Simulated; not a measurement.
Consider the redistribution: `[OH][Y]([Cl])[Cl]` + `C[SiH2]BCl` → `[Cl][Y]([Cl])[Cl]` + `C[SiH2]BO`.

Isolated molecules relaxed with PBE0-D4/def2-TZVP; ΔE leaves out vibrations. CBS: MP2 limit from def2 TZ/QZ plus the TZ coupled-cluster correction, frozen cores. DFT in def2-TZVPP. HSE06 is defined as in plane-wave codes. def2 core potentials past Kr. For Y outer-core shells are correlated without core-valence functions, which leaves a few kJ/mol of doubt a bond. One conformer a species, not always the lowest.

```json
{"level": "ωB97X-V", "ΔE (kcal/mol)": "-19.8"}
{"level": "HSE06", "ΔE (kcal/mol)": "-20.8"}
```

Q: What does CCSD(T)/CBS give? (An estimate is asked.)

A: the program gave: -19.7 kcal/mol. The listed levels differ from it by -0.1, -1.1 kcal/mol.

Largest T1 diagnostic among the species: 0.013.

From BLYP to BHLYP (50 % exact exchange), in def2-TZVPP and without D4, ΔE moves by −2.0 kcal/mol. Leaving LDA and LC-ωPBE aside and taking each functional with its dispersion term where it has one, the values, not all of them listed here, spread over 2.9 kcal/mol, from BHLYP-D4 to revPBE-D4. At CCSD(T), def2-SVP lies −1.4 kcal/mol from the extrapolated value and def2-TZVPP +0.0 kcal/mol.

CCSD(T)/CBS has its own doubt, a few kJ/mol and more with outer-core shells, so smaller differences from it don't rank the levels.

Wall times of runs on species here (4 to 11 atoms): revPBE-D4/def2-TZVPP single point (4 runs), 0.7 to 2.8 s each; PBE0-D4/def2-TZVP vibrational analysis (3 runs), 47 s to 2.9 min each. They ran on 2 to 4 threads of various Arm Neoverse and Intel Xeon processors (where recorded). Some hosts were shared, and the program was a development build.
